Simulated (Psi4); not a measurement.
The Psi4 input:
```
memory 2 GB

molecule mol {
0 1
B     0.697434    0.017586    0.015856
N    -0.541988   -0.010755   -0.010437
H     1.836800    0.040376    0.037915
H    -1.530057   -0.053021   -0.044133
}

set {
  basis def2-svp
  reference rks
}

energy('b3lyp')
print_variables()
```

Task: What does this run give for the nuclear repulsion energy, number of basis functions, total energy?

Result: 
nuclear repulsion energy: 23.9013 Eh
number of basis functions: 38
total energy: -80.7465 Eh
